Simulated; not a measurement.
Bk22+, 75 electrons, occupied as [Xe] 4f14 5d7 (the NIST ground configuration). Method: scalar-relativistic Kohn-Sham, exchange-only LDA, spin-polarised, spherical densities, point nucleus; open shells are filled with parallel spins first (spin-orbit coupling, left out, can overturn this in heavy ions); computed with a radial shooting solver on a logarithmic mesh with Libxc functionals.

Normalised radial functions P(r) = r R(r), r in bohr:

```
   r/bohr * 5s up, o 5d up (the largest magnitude, 1.56, reaches the edge; | marks zero, & curves that meet)
 0.001151                             o   *
 0.001499                             o   *
 0.001952                             o    *
 0.002541                             o    *
 0.003336                             o     *
 0.004343                             o     *
 0.005656                             o     *
 0.007364                             o    *
 0.009666                             o  *
  0.01259                             o*
  0.01639                           * |o
  0.02134                        *    | o
  0.02801                     *       |  o
  0.03648                     *       |    o
   0.0475                        *    |      o
  0.06185                             | *      o
  0.08118                             |        *o
   0.1057                             |       o   *
   0.1376                             | o  *
   0.1792                    *o       |
   0.2334            *  o             |
   0.3063                  o  *       |
   0.3989                             | o          *
   0.5194                             |                o         *
   0.6763                             |                       *o
   0.8877                             |           *      o
    1.156                             |  *     o
    1.505                             * o
     1.96                             &
```

5s up: eigenvalue -865.89 eV, 4 radial nodes at r = 0.0139, 0.0582, 0.151, 0.340 bohr, <r> = 0.584 bohr, 90 % of the charge inside 0.819 bohr. 5d up: eigenvalue -581.67 eV, 2 radial nodes at r = 0.145, 0.387 bohr, <r> = 0.714 bohr, 90 % of the charge inside 1.02 bohr.

Timing: the calculation behind this took 0.28 s of wall time on one thread (processor not recorded).
